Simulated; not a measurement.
The astatine ion At2+ inside a hard spherical wall (all orbitals vanish at R), configuration held at [Hg] 6p3 and not refilled when levels cross. All-electron calculation, scalar-relativistic Kohn-Sham, LDA (Slater exchange, VWN5 correlation), spin-polarised, spherical densities, point nucleus; open shells are filled with parallel spins first (spin-orbit coupling, left out, can overturn this in heavy ions). Program: a radial shooting solver on a logarithmic mesh with Libxc functionals. Eigenvalues in eV for spin up, with the zero of energy where the potential of the charges vanishes at infinity; a dash marks a level that is unbound or too diffuse for the functional's potential to be trusted. A positive occupied level is held by the wall or, in an anion where self-interaction has pushed it up, behind a barrier. The pressure on the wall is -dE/dV.

R (bohr)  E (hartree)  kinetic (hartree)    e(5p)    e(5d)    e(6s)    e(6p)  e(7s, empty)  e(6d, empty)  pressure (GPa)
free      -22854.9562          26121.933  -136.09  -58.921  -38.290  -24.127       -11.458       -10.708               0
20        -22854.9562          26121.933  -136.09  -58.921  -38.290  -24.127       -11.458       -10.708        < 0.0001
12        -22854.9562          26121.933  -136.09  -58.921  -38.290  -24.127       -11.457       -10.708        < 0.0001
8         -22854.9561          26121.933  -136.09  -58.918  -38.288  -24.125       -11.266       -10.635         0.00375
7         -22854.9557          26121.939  -136.07  -58.902  -38.275  -24.110       -10.835       -10.457          0.0447
6         -22854.9524          26121.976  -135.97  -58.801  -38.194  -24.015        -9.513        -9.880           0.509
5         -22854.9268          26122.204  -135.44  -58.297  -37.791  -23.484        -5.458        -8.010            5.53
3.5       -22854.3833          26125.462  -130.61  -53.789  -33.402  -16.929        22.979         5.942             217
3         -22853.3798          26130.470  -125.48  -49.036  -27.294   -7.924        53.158        21.472             849
2.5       -22850.3181          26144.291  -115.00  -38.991  -11.281   14.441        116.45        55.287            3920

Timing: 10 timed runs behind this needed 0.23 to 0.26 s of wall time each (median 0.25 s), on one thread (processor not recorded).
